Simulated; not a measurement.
Input:

Input:
```yaml
crystal:
  periodic: [false, false, false]
  atoms:
    - {symbol: Cu, position_ang: [-0.00000000, -0.00000000, -0.41803296]}
    - {symbol: F, position_ang: [0.00000000, 0.00000000, 1.34699509]}
basis:
  gaussian:
    orbitals: def2-TZVPD
hamiltonian:
  xc: {name: r2SCAN0}
magnetization: {spin_polarized: true, initial_magnetization: 2}
output: {forces: true}
```

### Question
Which total energy does the run end on?

### Answer
-1740.23089 Eh (r2SCAN0/def2-TZVPD). The basis has 88 functions.

This is the triplet (⟨S²⟩ = 2.003) set in the input, an excited state of CuF. The ground state is a closed-shell singlet, which this run did not compute.
